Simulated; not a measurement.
Group exchange: C2H9GeN + C4H5N → CH7GeN + C5H7N

Species: C2H9GeN `CC[NH][GeH3]`, singlet; C4H5N (pyrrole) `c1cc[nH]c1`, singlet; CH7GeN `C[NH][GeH3]`, singlet; C5H7N (1-methylpyrrole) `Cn1cccc1`, singlet. The partners trade CH3 for H: C–CH3 and N–H bonds give way to C–H and N–CH3.

Shapes, held fixed at every level: PBE0-D4/def2-TZVP. Flexible molecules stand in one conformer, not always the lowest. Programs: an electronic-structure code. The zero-point and thermal change to 298 K, harmonic and unscaled (PBE0-D4/def2-TZVP), is -1.0 kJ/mol.

```json
{"level": "SPW92/def2-TZVPP", "kind": "LDA", "ΔH(298 K) (kJ/mol)": "+25.0", "less CCSD(T)/def2-TZVPP": "+0.3"}
{"level": "r2SCAN-D4/def2-TZVPP", "kind": "meta-GGA", "ΔH(298 K) (kJ/mol)": "+24.9", "less CCSD(T)/def2-TZVPP": "+0.2"}
{"level": "B3LYP-D4/def2-TZVPP", "kind": "global hybrid", "ΔH(298 K) (kJ/mol)": "+21.3", "less CCSD(T)/def2-TZVPP": "-3.4"}
{"level": "PBE0-D4/def2-TZVPP", "kind": "global hybrid", "ΔH(298 K) (kJ/mol)": "+24.5", "less CCSD(T)/def2-TZVPP": "-0.2"}
{"level": "MP2/def2-SVP", "kind": "perturbation theory", "ΔH(298 K) (kJ/mol)": "+21.3", "less CCSD(T)/def2-TZVPP": "-3.4"}
{"level": "MP2/def2-TZVPP", "kind": "perturbation theory", "ΔH(298 K) (kJ/mol)": "+23.2", "less CCSD(T)/def2-TZVPP": "-1.5"}
{"level": "CCSD/def2-TZVPP", "kind": "coupled cluster or CI", "ΔH(298 K) (kJ/mol)": "+25.5", "less CCSD(T)/def2-TZVPP": "+0.8"}
{"level": "CCSD(T)/def2-TZVPP", "kind": "coupled cluster or CI", "ΔH(298 K) (kJ/mol)": "+24.7", "less CCSD(T)/def2-TZVPP": "0.0"}
```

The highest level, CCSD(T)/def2-TZVPP, gives ΔH(298 K) = +24.7 kJ/mol; the levels span +21.3 to +25.5. The column of differences is taken from that level and isn't an error. No measured value is set beside it here. Relativity is left out for Ge. Outer-core shells of Ge are correlated in most correlated rows, in sets that cover them unevenly.

Time and hardware: 28 timed runs behind this (inputs of 10 to 13 atoms) needed 1 s to 4.8 min of wall time each (median 5.8 s), on 2 to 4 threads of AMD EPYC 7R13 or Arm Neoverse V2 (where recorded), plus one NVIDIA H100 GPU for 3 of the runs. Of these: PBE0-D4/def2-TZVPP single point (4 runs), 2.1 to 4.8 s each on 2 to 4 threads; PBE0-D4/def2-TZVP vibrational analysis (4 runs), 75 s to 3.4 min each on 2 to 4 threads, plus one NVIDIA H100 GPU for one of the runs. The times give a sense of scale, and aren't a controlled comparison. Some hosts and some GPUs were shared with other jobs. The program was a development build.
